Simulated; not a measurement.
Isolated molecules relaxed with PBE0-D4/def2-TZVP; ΔE leaves out vibrations. CCSD(T)/CBS adds triple-zeta CCSD(T) − MP2 to the extrapolated MP2 energy (def2 sets, frozen cores). This one scheme is used for every species. Functionals use def2-TZVPP. B3LYP here is the variant with VWN-RPA as its local correlation; programs differ in this. One conformer a species, not always the lowest.

`CCOBO` + `OBF` → `OBOBF` + ethanol  (ligand exchange at a B–O bond)

```json
{"level": "PBE-D4", "ΔE (kcal/mol)": "8.2", "difference from CCSD(T)/CBS": "0.7"}
{"level": "r2SCAN-D4", "ΔE (kcal/mol)": "7.7", "difference from CCSD(T)/CBS": "0.2"}
{"level": "PBE0-D4", "ΔE (kcal/mol)": "7.8", "difference from CCSD(T)/CBS": "0.3"}
{"level": "B3LYP-D4", "ΔE (kcal/mol)": "7.5", "difference from CCSD(T)/CBS": "0.0"}
{"level": "ωB97X-V", "ΔE (kcal/mol)": "7.6", "difference from CCSD(T)/CBS": "0.1"}
{"level": "ωB97M-V", "ΔE (kcal/mol)": "7.8", "difference from CCSD(T)/CBS": "0.3"}
{"level": "B2PLYP", "ΔE (kcal/mol)": "7.8", "difference from CCSD(T)/CBS": "0.3"}
{"level": "PBE", "ΔE (kcal/mol)": "8.1", "difference from CCSD(T)/CBS": "0.6"}
{"level": "r2SCAN", "ΔE (kcal/mol)": "7.7", "difference from CCSD(T)/CBS": "0.2"}
{"level": "PBE0", "ΔE (kcal/mol)": "7.6", "difference from CCSD(T)/CBS": "0.1"}
{"level": "B3LYP", "ΔE (kcal/mol)": "7.4", "difference from CCSD(T)/CBS": "-0.1"}
{"level": "HF/def2-TZVPP", "ΔE (kcal/mol)": "5.9", "difference from CCSD(T)/CBS": "-1.6"}
{"level": "MP2/def2-TZVPP", "ΔE (kcal/mol)": "8.3", "difference from CCSD(T)/CBS": "0.8"}
{"level": "SCS-MP2/def2-TZVPP", "ΔE (kcal/mol)": "8.0", "difference from CCSD(T)/CBS": "0.5"}
{"level": "CCSD/def2-TZVPP", "ΔE (kcal/mol)": "7.7", "difference from CCSD(T)/CBS": "0.2"}
{"level": "CCSD(T)/def2-TZVPP", "ΔE (kcal/mol)": "8.1", "difference from CCSD(T)/CBS": "0.6"}
{"level": "HF/def2-QZVPP", "ΔE (kcal/mol)": "5.7", "difference from CCSD(T)/CBS": "-1.8"}
{"level": "MP2/def2-QZVPP", "ΔE (kcal/mol)": "7.9", "difference from CCSD(T)/CBS": "0.4"}
{"level": "SCS-MP2/def2-QZVPP", "ΔE (kcal/mol)": "7.6", "difference from CCSD(T)/CBS": "0.1"}
{"level": "HF/CBS(def2)", "ΔE (kcal/mol)": "5.6", "difference from CCSD(T)/CBS": "-1.9"}
{"level": "MP2/CBS(def2)", "ΔE (kcal/mol)": "7.8", "difference from CCSD(T)/CBS": "0.3"}
{"level": "CCSD/CBS(def2)", "ΔE (kcal/mol)": "7.1", "difference from CCSD(T)/CBS": "-0.4"}
{"level": "CCSD(T)/CBS", "ΔE (kcal/mol)": "7.5", "difference from CCSD(T)/CBS": "0"}
```

Largest T1 diagnostic among the species: 0.014.

In def2-TZVPP, CCSD(T) changes the Hartree–Fock value by +2.2 kcal/mol (the triples alone add +0.4 kcal/mol) and MP2 changes it by +2.5 kcal/mol.

CCSD(T)/CBS has its own doubt, a few kJ/mol and more with outer-core shells, so smaller differences from it don't rank the levels.

Wall times of runs on species here (5 to 12 atoms): PBE-D4/def2-TZVPP single point (4 runs), 1.9 to 2.8 s each on 2 to 4 threads; B3LYP-D4/def2-TZVPP single point (4 runs), 2.2 to 4 s each on 2 to 4 threads; B97M-V/def2-TZVPP single point (3 runs), 4.5 to 8.5 s each on 2 threads; MP2/def2-QZVPP single point (3 runs), 14 to 25 s each on 2 to 4 threads; CCSD(T)/def2-TZVPP single point (4 runs), 9.5 s to 2.7 min each on 2 to 4 threads; CCSD(T)/def2-QZVPP single point, 80 s on 2 threads. They ran on Arm Neoverse V1 or Arm Neoverse V2 (where recorded). Some hosts were shared, and the program was a development build.
